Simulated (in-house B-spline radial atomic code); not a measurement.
## TDHF excitations of the radon ion Rn⁸⁺

Method: TDHF. Computed with a B-spline radial code for spherical atoms: linear response of the closed shell [Xe] 4f14 5d10 with bare exchange (time-dependent Hartree-Fock); scalar-relativistic (spin-free one-electron X2C), finite nucleus, no spin-orbit coupling, no double excitations, S, P, D and F terms only; shells from n = 3 respond. Only terms of natural parity with L up to 3 were computed.

Spin-orbit coupling is strong here, so these LS terms don't match observed levels.

Command:
```bash
python run_td.py task.json out
```
Settings (radii: box in bohr, nucleus in fm):
```
Z                        86
electrons                78
configuration            [Xe] 4f14 5d10
hamiltonian              x2c
method                   hf
box_radius               11.59
rms_radius               5.6915
intervals                68
```

Time taken, with all properties: 4 s on 1 thread of AMD EPYC 9R14 (Zen 4), with other jobs on the host.

The lowest states, in the order of their Tamm-Dancoff energies; the method's threshold (minus the highest occupied level) is 157.00 eV. Labels give the largest channel, * marks a mixed state, and oscillator strengths are full-response dipole values. Energies in eV:

| state | full response | Tamm-Dancoff | oscillator strength |
| --- | --- | --- | --- |
| 5d → 6s 3D | 37.41 | 37.46 | - |
| 5d → 6s 1D | 38.81 | 38.84 | - |
| 5d → 6p 3P | 57.20 | 57.25 | - |
| 5d → 6p 3F | 58.21 | 58.25 | - |
| 5d → 6p 1F | 59.00 | 59.01 | - |
| 5d → 6p 1P | ? | ? | ? |
| 5d → 5f 3P | 71.37 | 71.44 | - |
| 5d → 5f 3F | 74.32 | 74.39 | - |
| 5d → 5f 1F | 76.72 | 76.77 | - |
| 5d → 6d 3S | 81.47 | 81.52 | - |
| 5d → 6d 3D | 83.55 | 83.57 | - |
| 5d → 6d 1D | 84.23 | 84.24 | - |
| 5d → 5f 1P | 85.63 | 87.25 | 8.71 |
| 5d → 6d 1S | 88.06 | 88.55 | - |
| 5d → 7s 3D | 91.41 | 91.42 | - |
| 5d → 7s 1D | ? | ? | - |

Q: Where does 5d → 6p 1P lie?

A: At 59.67 eV in full response, 59.76 eV in Tamm-Dancoff, oscillator strength 1.22.

Q: Where does 5d → 7s 1D lie?

A: At 91.71 eV in full response, 91.72 eV in Tamm-Dancoff.

Q: How large is the singlet-triplet splitting of 5d → 6s (D terms) in Tamm-Dancoff?

A: 1.38 eV, from the unrounded values.

Q: What polarisabilities and dispersion coefficient does the method give?

A: Dipole 1.479 bohr³, quadrupole 2.189 bohr⁵, C6 5.558 hartree·bohr⁶ for two such species.
